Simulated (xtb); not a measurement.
The xtb input:
```
$ xtb mol.xyz --gfn 2 --chrg 1 --ohess --json

# file mol.xyz
3

I     -0.00000000    -0.00000000    -1.97677716
B      0.00000000     0.00000000     0.00000000
I      0.00000000     0.00000000     1.97677716
```

Q: What does this run give for the total energy at the end of the optimisation, zero-point energy, harmonic frequencies (imaginary ones negative), HOMO-LUMO gap?

A: 
| Quantity | Value |
|---|---|
| total energy at the end of the optimisation | -8.3922 Eh |
| zero-point energy | 2.7 kcal/mol |
| harmonic frequencies (imaginary ones negative) | 196, 196, 263, 1249 cm⁻¹ |
| HOMO-LUMO gap | 3.77 eV |
